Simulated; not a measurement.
Consider the formal exchange of groups at a B–C bond: `BC(F)C[SiH3]` + `CC(C)=O` → `BCC(C)=O` + `FCC[SiH3]`.

Gas-phase electronic energies from the program, PBE0-D4/def2-TZVP geometries. CBS: MP2 limit from def2 TZ/QZ plus the TZ coupled-cluster correction, frozen cores. DFT in def2-TZVPP. One conformer a species, not always the lowest.

| species | RPA@PBE/def2-TZVPP energy (Eh) |
| --- | --- |
| `BC(F)C[SiH3]` | -494.85874 |
| `CC(C)=O` | -193.20021 |
| `BCC(C)=O` | -218.62219 |
| `FCC[SiH3]` | -469.44050 |

(1) Work out ΔE.

Largest T1 diagnostic among the species: 0.014.

Results:

(1) ΔE = (-218.62219) + (-469.44050) − (-494.85874) − (-193.20021) = -0.00374 Eh = -9.8 kJ/mol. CCSD(T)/CBS gives -9.5 kJ/mol.

In def2-TZVPP, CCSD(T) changes the Hartree–Fock value by +10.4 kJ/mol (the triples alone add +1.8 kJ/mol) and MP2 changes it by +10.5 kJ/mol. From BLYP to BHLYP (50 % exact exchange), in def2-TZVPP and without D4, ΔE moves by −4.2 kJ/mol. Leaving LDA and LC-ωPBE aside and taking each functional with its dispersion term where it has one, the values, not all of them listed here, spread over 5.7 kJ/mol, from BHLYP-D4 to PBE-D4. LDA lies +4.3 kJ/mol from PBE without D4.

Wall-clock times of runs on species here (10 to 13 atoms): PBE-D4/def2-TZVPP single point (4 runs), 2.5 to 4.8 s each; CCSD(T)/def2-TZVPP single point (4 runs), 1.9 to 9.1 min each. They ran on 2 to 4 threads of Arm Neoverse V1 (where recorded). Some hosts were shared, and the program was a development build.
